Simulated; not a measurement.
Results of a calculation; reference values are marked as such.
Zn, configuration [Ar] 3d10 4s2. Level of theory: Dirac Kohn-Sham, B86b exchange with PBE correlation, spin-unpolarised, spherical densities, point nucleus (a radial shooting solver on a logarithmic mesh with Libxc functionals).

Normalised radial functions P(r) = r R(r) (large component), r in bohr:

r	3p1/2	3p3/2	3d3/2
0.006561	0.0148	0.0119	0.0001
0.007516	0.0188	0.0154	0.0001
0.008611	0.0237	0.0199	0.0002
0.009866	0.0300	0.0256	0.0003
0.0113	0.0378	0.0328	0.0004
0.01295	0.0477	0.0419	0.0006
0.01484	0.0600	0.0534	0.0009
0.017	0.0752	0.0677	0.0014
0.01947	0.0940	0.0855	0.0020
0.02231	0.1170	0.1074	0.0029
0.02556	0.1448	0.1341	0.0042
0.02929	0.1781	0.1662	0.0060
0.03355	0.2174	0.2044	0.0087
0.03844	0.2631	0.2489	0.0124
0.04439	0.3183	0.3032	0.0180
0.05086	0.3763	0.3605	0.0254
0.05827	0.4386	0.4225	0.0356
0.06676	0.5027	0.4868	0.0494
0.07648	0.5647	0.5498	0.0681
0.08763	0.6194	0.6063	0.0928
0.1004	0.6599	0.6496	0.1249
0.115	0.6780	0.6716	0.1661
0.1318	0.6645	0.6631	0.2176
0.151	0.6103	0.6149	0.2807
0.173	0.5082	0.5194	0.3556
0.1982	0.3541	0.3721	0.4420
0.227	0.1493	0.1735	0.5381
0.2601	-0.0981	-0.0687	0.6403
0.298	-0.3722	-0.3396	0.7438
0.3414	-0.6502	-0.6171	0.8419
0.3943	-0.9190	-0.8884	0.9320
0.4517	-1.1196	-1.0942	0.9958
0.5175	-1.2451	-1.2271	1.0320
0.5929	-1.2830	-1.2737	1.0366
0.6793	-1.2342	-1.2336	1.0092
0.7783	-1.1129	-1.1199	0.9531
0.8917	-0.9421	-0.9546	0.8743
1.022	-0.7486	-0.7640	0.7798
1.17	-0.5573	-0.5733	0.6769
1.341	-0.3874	-0.4020	0.5721
1.536	-0.2502	-0.2621	0.4708
1.76	-0.1491	-0.1580	0.3769
2.016	-0.0814	-0.0873	0.2930
2.31	-0.0402	-0.0437	0.2207
2.647	-0.0178	-0.0196	0.1602
3.032	-0.0069	-0.0078	0.1115
3.502	-0.0022	-0.0025	0.0720
4.012	-0.0006	-0.0007	0.0450
4.597	-0.0001	-0.0002	0.0264
5.266	0.0000	0.0000	0.0144
6.033	0.0000	0.0000	0.0072
6.912	0.0000	0.0000	0.0033
7.919	0.0000	0.0000	0.0013
9.073	0.0000	0.0000	0.0005

3p1/2: eigenvalue -85.486 eV, 1 radial node at r = 0.247 bohr, <r> = 0.706 bohr, 90 % of the charge inside 1.09 bohr. 3p3/2: eigenvalue -82.420 eV, 1 radial node at r = 0.251 bohr, <r> = 0.717 bohr, 90 % of the charge inside 1.11 bohr. 3d3/2: eigenvalue -10.378 eV, 0 radial nodes, <r> = 0.906 bohr, 90 % of the charge inside 1.60 bohr.

Timing: the calculation behind this took 0.12 s of wall time on one thread (processor not recorded).
